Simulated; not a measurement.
The numbers below are computed, except where a source is named.
Question: Sg I, configuration [Rn] 5f14 6d4 7s2. Level of theory: scalar-relativistic Kohn-Sham, LDA (Slater exchange, Perdew-Wang correlation), spin-polarised, spherical densities, point nucleus; open shells are filled with parallel spins first (spin-orbit coupling, left out, can overturn this in heavy ions); hard spherical wall at 2 bohr (a radial shooting solver on a logarithmic mesh with Libxc functionals). Some entries of the table are withheld. Estimate them.

orbital  occ.  eigenvalue (eV)  <r> (bohr)  <1/r> (bohr^-1)
1s up       1        -166324.1     0.01082            165.6
1s down     1        -166324.1     0.01082            165.6
2s up       1        -32901.86     0.04543            39.00
2s down     1        -32901.52     0.04543            39.00
2p up       3        -25506.66     0.04467            29.08
2p down     3        -25506.34     0.04467            29.08
3s up       1        -8609.117      0.1181            14.04
3s down     1        -8608.931      0.1181            14.04
3p up       3        -6622.142      0.1263            11.34
3p down     3        -6621.951      0.1263            11.34
3d up       5        -5295.504      0.1160            10.31
3d down     5        -5295.233      0.1160            10.31
4s up       1        -2316.369      0.2526            6.142
4s down     1        -2316.053      0.2526            6.142
4p up       3        -1673.502      0.2800            5.108
4p down     3        -1673.193      0.2800            5.108
4d up       5        -1168.589      0.2891            4.589
4d down     5        -1168.237      0.2891            4.590
4f up       7        -677.6772      0.2768            4.243
4f down     7        -677.3373      0.2767            4.243
5s up       1        -506.5306      0.5060            2.873
5s down     1        -505.8234      0.5060            2.873
5p up       3        -297.5997      0.5831            2.375
5p down     3        -296.9286      0.5831            2.375
5d up       5        -121.1218      0.6724            1.992
5d down     5        -120.4007      0.6716            1.994
6s up       1         -29.1140       1.057            1.251
6s down     1         -27.1239       1.053            1.258
6p up       3          26.1684       1.181            1.087
6p down     3          28.7927       1.178            1.092
5f up       7          38.3188      0.8596            1.492
5f down     7          39.5510      0.8543            1.501
6d up       4          85.7093       1.251            1.042
6d down     0          88.6001       1.250            1.043
7s up       1         147.8479       1.250            1.182
7s down     1         150.0671       1.252            1.178
6f up       0         162.3478         (1)            1.165
6f down     0         164.9261         (2)            1.158
7p up       0         213.3315       1.221            1.217
7p down     0         215.3227       1.223            1.216
7d up       0         288.7015       1.189            1.261
7d down     0         290.6380       1.190            1.262

Answer: 
(1) 6f up <r> (bohr): 1.210
(2) 6f down <r> (bohr): 1.214

Timing: the calculation behind this took 0.37 s (wall time) on one thread (processor not recorded).
